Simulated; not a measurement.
Z-matrix (Å, degrees):
```
C
H 1 1.0861
B 1 1.3862 2 123.09
H 1 1.0864 2 114.33 3 179.99
B 3 1.7277 4 154.13 1 179.78
```
Charge 0, multiplicity 1.

These are frozen-core CCSD(T)/cc-pVTZ // B3LYP-D3(BJ)/def2-TZVP values and carry that method's errors.

```yaml
HF energy: -88.22224 Ha
MP2 correlation energy: -0.30941 Ha
```

Task: Estimate the CCSD correlation energy, the (T) correction, the total energy and the T1 diagnostic.

Result: 
- CCSD correlation energy = -0.35045 Ha
- (T) correction = -0.01650 Ha
- CCSD(T) total energy = -88.58919 Ha
- T1 diagnostic = 0.018
